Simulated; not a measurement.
The bromine ion Br+, configuration [Ar] 3d10 4s2 4p3.75 4d0.25 (fractional occupations, a model configuration). Method: scalar-relativistic Kohn-Sham, r2SCAN, spin-polarised, spherical densities, finite nucleus; open shells are filled with parallel spins first; meta-GGA in the generalised Kohn-Sham scheme; Fermi nuclear charge, rms radius 4.1629 fm; computed with a radial shooting solver on a logarithmic mesh with Libxc functionals.

X-ray form factor f0, the Fourier transform of the density (f0(0) = 34):

sin(theta)/lambda (1/angstrom)  f0 (electrons)
0.05                                    33.396
0.1                                     31.853
0.15                                    29.835
0.2                                     27.712
0.25                                    25.711
0.3                                     23.917
0.4                                     20.878
0.5                                     18.279
0.6                                     15.929
0.8                                     11.996
1                                        9.269
1.25                                     7.285
1.5                                      6.214
2                                        4.923

Timing: the calculation behind this took 0.19 s of wall time on one thread of Arm Neoverse V1. The host was shared with other jobs.
